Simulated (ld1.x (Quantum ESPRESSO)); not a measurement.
**How hard is this titanium ultrasoft potential?**

```
Element                 : Ti (Z = 22)
Generator               : ld1.x (Quantum ESPRESSO) 7.5
Type                    : ultrasoft
Functional              : PBE
Relativity              : scalar-relativistic
Frozen core             : [Ne]
Valence charge          : 12
Reference configuration : 3s2 3p6 3d2 4s1.75 4p0.25
Partial waves           : 3s (bound): rcut 1.35, rcutus 1.40 bohr; 4s (bound): rcut 1.35, rcutus 1.40 bohr; 3p (bound): rcut 2.00, rcutus 2.10 bohr; 4p (bound): rcut 2.00, rcutus 2.10 bohr; 3d (bound): rcut 1.85, rcutus 2.10 bohr; 3d channel at 0.7 Ry: rcut 1.85, rcutus 2.10 bohr
Local potential         : all-electron potential smoothed inside 1.90 bohr (lloc = -2)
Core correction         : none
Augmentation charge     : PSQ, radius 1.30 bohr
```

The pseudo-atom Hamiltonian at the reference potential is diagonalised in spherical Bessel functions j_l(qr) that vanish at 20 bohr, with q² up to the cutoff. All-electron valence levels (Ry): 3s -4.6291, 4s -0.3433, 3p -2.8818, 4p -0.1200, 3d -0.3366.

Question: How do the lowest levels (Ry) of each channel move with the cutoff, and are there ghosts?

Answer:

```
cutoff (Ry)     s #1     s #2     p #1     p #2     d #1    f #1    f #2  Σ f·Δε (mRy)
          8  -4.2923  -0.3006  -2.7733  -0.0775  -0.1610  0.0939  0.2122        1761.6
         12  -4.5207  -0.3263  -2.8627  -0.0853  -0.2852  0.0939  0.2122         472.9
         21  -4.6214  -0.3405  -2.8814  -0.1005  -0.3350  0.0939  0.2122          31.1
         30  -4.6285  -0.3426  -2.8817  -0.1190  -0.3363  0.0939  0.2122           4.1
         45  -4.6289  -0.3433  -2.8818  -0.1199  -0.3366  0.0939  0.2122           0.8
         55  -4.6290  -0.3433  -2.8818  -0.1200  -0.3366  0.0939  0.2122           0.3
        400  -4.6291  -0.3433  -2.8818  -0.1200  -0.3367  0.0939  0.2122           0.0
```

Result: no extra level below or beside the all-electron valence levels (s, p, d, f tested); 10 mRy is reached at 30 Ry and 1 mRy at 45 Ry.

Test run stopped at test 2 of 7 (negative rho).

Cost: the calculation behind this needed 1.1 s of wall time on one thread (processor not recorded).
